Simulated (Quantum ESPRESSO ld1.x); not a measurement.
The numbers below are computed, except where a source is named.
Cf58+, 40 electrons, occupied as [Kr] 4d4 (the NIST ground configuration). Level of theory: scalar-relativistic Kohn-Sham, LDA (Slater exchange, Perdew-Zunger correlation), spin-polarised, spherical densities, point nucleus; open shells are filled with parallel spins first (ld1.x of Quantum ESPRESSO 7.5).

Normalised radial functions P(r) = r R(r), r in bohr:

r           4d up  4d down
0.001582   0.0003   0.0003
0.002304   0.0009   0.0009
0.003356   0.0023   0.0023
0.004927   0.0063   0.0063
0.007176   0.0165   0.0165
0.01045    0.0425   0.0425
0.01522    0.1051   0.1051
0.02217    0.2447   0.2447
0.03229    0.5176   0.5175
0.04703    0.9435   0.9432
0.0685     1.3528   1.3522
0.09976    1.2267   1.2255
0.1453     0.0258   0.0237
0.2133    -1.7041  -1.7046
0.3107    -2.0598  -2.0581
0.4525    -0.9188  -0.9211
0.659     -0.1285  -0.1300
0.9599    -0.0037  -0.0038
1.398     0.0000  0.0000

4d up: eigenvalue -3673.8 eV, 1 radial node at r = 0.146 bohr, <r> = 0.281 bohr, 90 % of the charge inside 0.409 bohr. 4d down (empty): eigenvalue -3658.9 eV, 1 radial node at r = 0.146 bohr, <r> = 0.281 bohr, 90 % of the charge inside 0.409 bohr.

Time and hardware: the calculation behind this took 0.87 s of wall time on one thread (processor not recorded).
